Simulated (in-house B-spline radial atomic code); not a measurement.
Inner levels of thorium as electrons are removed. A shift is the extra binding of the orbital against the neutral atom ([Rn] 6d2 7s2). Computed with a B-spline radial code for spherical atoms: non-relativistic Hartree-Fock, average of the configuration, point nuclei.

This level leaves out relativity, spin-orbit splitting included, which matters for heavy ions.

```
  ion  configuration  shift of 1s (eV)  radius of 1s (bohr)  Σ<r²> (bohr²)  change of density at nucleus (bohr⁻³)
Th79+       [Ne] 3s1           7581.43             0.016791       0.065843                               -6503.07
Th80+   [He] 2s2 2p6           7800.02              0.01679       0.036554                               -13714.8
Th81+   [He] 2s2 2p5           8337.59             0.016783       0.032171                               -13072.7
Th82+   [He] 2s2 2p4           8879.25             0.016775       0.027871                               -12424.1
Th83+   [He] 2s2 2p3              9425             0.016766       0.023654                                 -11769
Th84+   [He] 2s2 2p2           9974.83             0.016758       0.019517                               -11107.5
Th85+   [He] 2s2 2p1           10528.7              0.01675       0.015459                               -10439.4
Th86+       [He] 2s2           11086.7             0.016741       0.011478                               -9764.89
Th87+       [He] 2s1           11564.6              0.01674      0.0060786                               -37216.3
Th88+            1s2           12045.1             0.016736     0.00074735                                 -65053
Th89+            1s1           13571.2             0.016667     0.00037037                                -293668
```

Run times: 12 timed runs behind this needed 0.01 to 0.14 s of wall time each (median 0.03 s), on one thread (processor not recorded).
